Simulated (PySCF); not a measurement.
The aim was a calculation of C$_{4}$H$_{12}$N (SMILES C[N+](C)(C)C), charge +1, singlet, at a GFN2-xTB geometry with HF/6-31G run with PySCF.

PySCF was given this input:
```python
from pyscf import gto, scf

mol = gto.M(
    atom='''
C    -0.253427   -0.622842   -1.311803
N     0.000000    0.000000    0.000000
C     0.069351    1.464142   -0.156408
C    -1.093571   -0.343916    0.926720
C     1.277647   -0.497384    0.541491
H    -1.194908   -0.264612   -1.724653
H    -0.307283   -1.705567   -1.211971
H     0.547009   -0.377351   -2.007645
H     0.256317    1.938503    0.805458
H    -0.868423    1.846340   -0.555988
H     0.873494    1.733601   -0.838981
H    -2.044701    0.017517    0.539579
H    -1.157076   -1.423437    1.052261
H    -0.919961    0.109679    1.901025
H     1.241374   -1.578668    0.662609
H     2.095667   -0.250453   -0.133066
H     1.478490   -0.045551    1.511372
''',
    basis='6-3g',
    charge=1,
    spin=0,
    verbose=4,
)

mf = scf.RHF(mol)
mf.kernel()
mf.analyze()
```

It wrote (shortened):

```
Traceback (most recent call last):
  File "site-packages/pyscf/gto/basis/__init__.py", line 695, in load
  File "site-packages/basis_set_exchange/api.py", line 213, in get_basis
  File "site-packages/basis_set_exchange/api.py", line 84, in _get_basis_metadata
KeyError: 'Basis set 6-3g does not exist'

During handling of the above exception, another exception occurred:

Traceback (most recent call last):
  File "input.py", line 3, in <module>
  File "site-packages/pyscf/gto/mole.py", line 119, in M
  File "site-packages/pyscf/gto/mole.py", line 2563, in build
  File "site-packages/pyscf/gto/mole.py", line 458, in format_basis
  File "site-packages/pyscf/gto/mole.py", line 493, in converter
  File "site-packages/pyscf/gto/mole.py", line 486, in load
  File "site-packages/pyscf/gto/basis/__init__.py", line 698, in load
pyscf.lib.exceptions.BasisNotFoundError: 6-3g
```

Find the mistake and give the fix.

The basis name is misspelt as 6-3g. The program stops before any SCF cycle: `pyscf.lib.exceptions.BasisNotFoundError: 6-3g`. Mend: type 6-31G.
```diff
 ''',
-    basis='6-3g',
+    basis='6-31g',
     charge=1,
```
The mended run converges to -212.58835 Eh.
